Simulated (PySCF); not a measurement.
# Atomic charges against the basis set

Compound: C6H6BrN.
Structure used (PBE0-D3(BJ)/def2-SVP), in Å, numbered top down from 1:
```xyz
14
C6H6BrN angstrom
N      1.632   -1.420   -0.288
C      0.281   -1.204   -0.294
C     -0.630   -2.277   -0.226
C     -2.001   -2.064   -0.187
C     -2.522   -0.771   -0.216
C     -1.645    0.308   -0.288
C     -0.271    0.093   -0.327
Br     0.894    1.583   -0.437
H      2.224   -0.651   -0.575
H      1.958   -2.342   -0.536
H     -0.232   -3.295   -0.198
H     -2.672   -2.925   -0.134
H     -3.599   -0.599   -0.186
H     -2.022    1.332   -0.317
```

PBE0 throughout (PySCF), one geometry, spherical d and f functions. Isolated species at its PBE0-D3(BJ)/def2-SVP geometry, gas phase. The calculation is non-relativistic, for bromine too. The first 7 of 13 kinds of atom are listed.

Mulliken charges (e):

```
      basis  functions      N1      C2      C3      C4      C5      C6      C7
     STO-3G         59  -0.398  +0.086  -0.104  -0.085  -0.100  -0.086  -0.081
   pcSseg-0        100  -0.749  +0.149  -0.190  -0.236  -0.248  -0.173  -0.342
      6-31G        102  -0.826  +0.320  -0.154  -0.182  -0.161  -0.149  -0.380
     6-31G*        142  -0.853  +0.329  -0.206  -0.173  -0.176  -0.184  -0.096
    cc-pVDZ        155  -0.143  +0.077  +0.007  +0.016  -0.017  +0.092  -0.208
   def2-SVP        160  -0.133  +0.039  -0.053  -0.011  -0.030  -0.009  -0.084
   pcSseg-1        190  -0.422  +0.206  -0.082  -0.064  -0.100  +0.039  -0.240
aug-cc-pVDZ        251  -0.124  +0.006  +1.064  +0.145  +0.610  +0.071  +0.911
  def2-TZVP        301  -0.440  +0.252  -0.266  -0.081  -0.170  -0.137  +0.010
```

IAO charges (e):

```json
{"basis": "STO-3G", "functions": "59", "N1": "-0.380", "C2": "+0.055", "C3": "-0.169", "C4": "-0.136", "C5": "-0.158", "C6": "-0.144", "C7": "-0.159"}
{"basis": "pcSseg-0", "functions": "100", "N1": "-0.462", "C2": "+0.107", "C3": "-0.197", "C4": "-0.139", "C5": "-0.182", "C6": "-0.140", "C7": "-0.132"}
{"basis": "6-31G", "functions": "102", "N1": "-0.500", "C2": "+0.117", "C3": "-0.196", "C4": "-0.140", "C5": "-0.180", "C6": "-0.142", "C7": "-0.119"}
{"basis": "6-31G*", "functions": "142", "N1": "-0.498", "C2": "+0.128", "C3": "-0.193", "C4": "-0.133", "C5": "-0.176", "C6": "-0.138", "C7": "-0.112"}
{"basis": "cc-pVDZ", "functions": "155", "N1": "-0.493", "C2": "+0.127", "C3": "-0.198", "C4": "-0.137", "C5": "-0.181", "C6": "-0.143", "C7": "-0.112"}
{"basis": "def2-SVP", "functions": "160", "N1": "-0.482", "C2": "+0.124", "C3": "-0.195", "C4": "-0.134", "C5": "-0.178", "C6": "-0.139", "C7": "-0.114"}
{"basis": "pcSseg-1", "functions": "190", "N1": "-0.498", "C2": "+0.125", "C3": "-0.198", "C4": "-0.139", "C5": "-0.182", "C6": "-0.143", "C7": "-0.119"}
{"basis": "aug-cc-pVDZ", "functions": "251", "N1": "-0.523", "C2": "+0.127", "C3": "-0.199", "C4": "-0.142", "C5": "-0.185", "C6": "-0.147", "C7": "-0.109"}
{"basis": "def2-TZVP", "functions": "301", "N1": "-0.519", "C2": "+0.130", "C3": "-0.200", "C4": "-0.141", "C5": "-0.184", "C6": "-0.145", "C7": "-0.113"}
```

Hirshfeld charges (e):

| basis | functions | N1 | C2 | C3 | C4 | C5 | C6 | C7 |
| --- | --- | --- | --- | --- | --- | --- | --- | --- |
| STO-3G | 59 | -0.170 | +0.059 | -0.058 | -0.029 | -0.047 | -0.035 | -0.001 |
| pcSseg-0 | 100 | -0.181 | +0.046 | -0.075 | -0.045 | -0.065 | -0.057 | -0.035 |
| 6-31G | 102 | -0.189 | +0.050 | -0.072 | -0.046 | -0.066 | -0.051 | -0.028 |
| 6-31G* | 142 | -0.186 | +0.049 | -0.071 | -0.046 | -0.066 | -0.050 | -0.018 |
| cc-pVDZ | 155 | -0.181 | +0.045 | -0.074 | -0.048 | -0.067 | -0.056 | -0.027 |
| def2-SVP | 160 | -0.185 | +0.047 | -0.075 | -0.048 | -0.068 | -0.058 | -0.026 |
| pcSseg-1 | 190 | -0.192 | +0.045 | -0.074 | -0.049 | -0.069 | -0.060 | -0.029 |
| aug-cc-pVDZ | 251 | -0.198 | +0.039 | -0.073 | -0.052 | -0.071 | -0.063 | -0.032 |
| def2-TZVP | 301 | -0.195 | +0.041 | -0.073 | -0.051 | -0.070 | -0.061 | -0.030 |

**Question.** Which scheme is steadiest as the basis changes?

**Answer.** Largest range over the bases for any column: Hirshfeld 0.03 e, IAO 0.14 e, Mulliken 1.33 e. Hirshfeld charges move least and Mulliken charges most, counted in e. Without the minimal STO-3G basis the ranges are Hirshfeld 0.02, IAO 0.06, Mulliken 1.33 e.

**Question.** How much do the charges still move between the two largest bases, aug-cc-pVDZ and def2-TZVP?

**Answer.** At most, over all atoms: Mulliken 1.330 e, IAO 0.004 e, Hirshfeld 0.011 e.

**Question.** What do the same runs give for the total energy, the frontier levels and the dipole moment?

**Answer.** 
| basis | energy (Eh) | HOMO (eV) | LUMO (eV) | μ (D) |
| --- | --- | --- | --- | --- |
| STO-3G | -2828.9365 | -3.68 | 2.88 | 1.91 |
| pcSseg-0 | -2857.0193 | -6.04 | -0.22 | 2.04 |
| 6-31G | -2860.0824 | -5.83 | 0.06 | 2.14 |
| 6-31G* | -2860.2115 | -5.82 | 0.01 | 2.04 |
| cc-pVDZ | -2860.5212 | -5.89 | -0.15 | 1.95 |
| def2-SVP | -2860.0137 | -5.96 | -0.22 | 1.91 |
| pcSseg-1 | -2860.2162 | -6.09 | -0.38 | 1.90 |
| aug-cc-pVDZ | -2860.5405 | -6.11 | -0.49 | 1.84 |
| def2-TZVP | -2860.6303 | -6.07 | -0.40 | 1.89 |

The dipole is fixed by the density alone, so its range of 0.30 D shows that the density itself changes with the basis, not only its division among atoms.

Time and hardware: 9 timed runs behind this (inputs of 14 atoms) needed 6.7 to 52 s of wall time each (median 21 s), on one thread (processor not recorded). Of these: PBE0/STO-3G NMR shielding, 6.7 s; PBE0/6-31G NMR shielding, 14 s; PBE0/cc-pVDZ NMR shielding, 20 s; PBE0/def2-SVP NMR shielding, 23 s; PBE0/pcSseg-1 NMR shielding, 23 s; PBE0/def2-TZVP NMR shielding, 52 s. The times give a sense of scale, and aren't a controlled comparison.
